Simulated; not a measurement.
Task: These are the eigenvalues of the occupied orbitals of an atom or ion with whole-number occupations (hartree). Calculated with a radial shooting solver on a logarithmic mesh with Libxc functionals: Dirac Kohn-Sham, PBE, spin-unpolarised, spherical densities, finite nucleus; Fermi nuclear charge, rms radius of each element as measured or else 0.836 A^(1/3) + 0.57 fm.

1s1/2: -3562.310
2s1/2: -756.4547
2p1/2: -733.8236
2p3/2: -642.8100
3s1/2: -278.0893
3p1/2: -268.4731
3p3/2: -246.2924
3d3/2: -231.6005
3d5/2: -226.7548

Which element is it, and in what charge state? The configuration may be excited. Open shells, if any, fill j = l - 1/2 first.

Result: Z = 84, polonium, charge +59: Po59+ in [Ar] 3d7. The list shows which subshells hold electrons but not how many an open one holds; the 1s level, -3562.3 hartree, gives Z - s = 84.4 by -(Z - s)^2/2, which with screening and relativity narrows Z to a few neighbours, and the depths of the outer levels then fix element, charge and occupations together.

The run behind this took 0.07 s of wall time on one thread (processor not recorded).
